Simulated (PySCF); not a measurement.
Atom-mapped SMILES (the numbers label the heavy atoms): `[GeH3:1][O:2][SiH:3]1[NH:4][SiH2:5][NH:6][SiH2:7][NH:8]1`. Each H is labelled by its parent atom. Ha(Si5), Ha(Si7) are cis to O2 on the ring; Hb(Si5), Hb(Si7) are trans to O2 on the ring.

PySCF 2.14.0 with density-fitted response routines calculation with σ from GIAO-PBE0/pcSseg-1 and geometry from PBE0-D3(BJ)/def2-SVP; no solvent model, equivalent nuclei averaged, relativity neglected, single conformer.

References, each an isolated molecule treated in the same way: TMS for ¹H and ²⁹Si; ⁷³Ge against GeMe4; ¹⁷O against H2O; ¹⁵N vs NH3.

```json
{"atoms": "Hb(Si5)/Hb(Si7)", "nucleus": "¹H", "count": "2", "δ (ppm)": "5.21"}
{"atoms": "H(N4)/H(N8)", "nucleus": "¹H", "count": "2", "δ (ppm)": "?"}
{"atoms": "Ge1", "nucleus": "⁷³Ge", "count": "1", "δ (ppm)": "-87"}
{"atoms": "H(Si3)", "nucleus": "¹H", "count": "1", "δ (ppm)": "?"}
{"atoms": "N4/N8", "nucleus": "¹⁵N", "count": "2", "δ (ppm)": "47.0"}
{"atoms": "N6", "nucleus": "¹⁵N", "count": "1", "δ (ppm)": "?"}
{"atoms": "Ha(Si5)/Ha(Si7)", "nucleus": "¹H", "count": "2", "δ (ppm)": "5.38"}
{"atoms": "Si3", "nucleus": "²⁹Si", "count": "1", "δ (ppm)": "-33.6"}
{"atoms": "O2", "nucleus": "¹⁷O", "count": "1", "δ (ppm)": "34.1"}
{"atoms": "H(N6)", "nucleus": "¹H", "count": "1", "δ (ppm)": "?"}
{"atoms": "Si5/Si7", "nucleus": "²⁹Si", "count": "2", "δ (ppm)": "-34.2"}
{"atoms": "H(Ge1)", "nucleus": "¹H", "count": "3", "δ (ppm)": "5.17"}
```

Problem. Estimate the values marked ?.

Solution. 
- H(Si3): 5.22 ppm, hydrogen on a silicon bonded to 2 N, O, in a 6-membered ring
- H(N4)/H(N8): 0.36 ppm, hydrogen on a nitrogen bonded to 2 Si, in a 6-membered ring; exchangeable, gas-phase position
- H(N6): 0.35 ppm, hydrogen on a nitrogen bonded to 2 Si, in a 6-membered ring; exchangeable, gas-phase position
- N6: 22.8 ppm, nitrogen bonded to 2 Si, H, in a 6-membered ring

Relativistic effects, spin–orbit coupling among them, are left out; they matter for Ge and for the light atoms bonded to it. Exchangeable OH/NH protons stand at their gas-phase positions; hydrogen bonding in a real sample shifts them, mostly to higher δ. Experimental scales use liquid or dissolved standards, which lie at an offset from isolated NH3 (liquid NH3: subtract about 20 ppm) and H2O (liquid H2O: subtract about 36 ppm).

Time and hardware: the PBE0/pcSseg-1 NMR shielding run behind this (19 atoms in its input) needed 1.7 min of wall time on one thread of Arm Neoverse N1, with a peak memory of 1.1 GiB. The host was shared with other jobs, which can slow a run.
